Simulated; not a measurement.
`C[S][GeH]([CH3])[Cl]` + H₂S → `[CH3][GeH]([SH])[Cl]` + CH₃SH at 600 K and 1 bar (ligand exchange at a Ge–S bond).

Gas-phase electronic energies from the program, PBE0-D4/def2-TZVP geometries. CBS: MP2 limit from def2 TZ/QZ plus the TZ coupled-cluster correction, frozen cores. This one scheme is used for every species. For Ge outer-core shells are correlated without core-valence functions, which leaves a few kJ/mol of doubt a bond. Scalar relativity is left out up to krypton. Each species was taken in one conformer, which may not be the lowest.

| species | CCSD(T)/CBS energy (Eh) | H − E (kJ/mol) | S (J/(mol·K)) |
| --- | --- | --- | --- |
| `C[S][GeH]([CH3])[Cl]` | -3014.06069 | 296.6 | 509.4 |
| H₂S | -398.97279 | 60.8 | 230.9 |
| `[CH3][GeH]([SH])[Cl]` | -2974.80654 | 205.8 | 445.2 |
| CH₃SH | -438.22835 | 152.3 | 296.8 |

H − E and S are ideal-gas, rigid-rotor, harmonic terms from PBE0-D4/def2-TZVP, for one conformer and one mirror image of each species. 1 Eh = 2625.50 kJ/mol, R = 8.31446 J/(mol·K).

Question: By hand: ΔE, ΔH, ΔS and ΔG.

Answer: ΔE = (-2974.80654) + (-438.22835) − (-3014.06069) − (-398.97279) = -0.00141 Eh = -3.7 kJ/mol. Δ(H − E) = 205.8 + 152.3 − 296.6 − 60.8 = 0.7, so ΔH = -3.0 kJ/mol. ΔS = 445.2 + 296.8 − 509.4 − 230.9 = 1.7 J/(mol·K). ΔG = -3.0 − 600 × (1.7)/1000 = -4.0 kJ/mol.

Question: By hand: the equilibrium constant, and the temperature at which ΔG would vanish if ΔH and ΔS stayed fixed.

Answer: log₁₀ K = −ΔG/(RT ln 10) = 0.3. ΔH and −TΔS have one sign here, so there is no such temperature.

TΔS isn't small against ΔH here. The sign of ΔG lies within the doubt. A doubt of 5 kJ/mol in ΔE shifts log₁₀ K by 0.4 here. Other conformers and mirror images would add mixing entropy, several J/(mol·K) or more a flexible species. Modes under 60 cm⁻¹, often nearly free rotors, make the harmonic entropy too high. These are equilibria of isolated gas molecules and say nothing of rates. Largest T1 diagnostic: 0.010 (customary marks: 0.02 for closed shells, 0.045 for open ones).

ΔS is within the doubt of such terms, so its sign, and with it that verdict, could turn.

Wall times of runs on species here (3 to 12 atoms): PBE0-D4/def2-TZVP relaxation (4 runs), 0.6 to 22 s each on 2 to 4 threads, plus one NVIDIA H100 GPU for 2 of the runs; PBE0-D4/def2-TZVP vibrational analysis (4 runs), 2.9 s to 3.1 min each on 2 to 4 threads, plus one NVIDIA H100 GPU for 2 of the runs. They ran on AMD EPYC 7R13 or Intel Xeon 6975P-C (where recorded). Some hosts and some GPUs were shared with other jobs. The program was a development build.
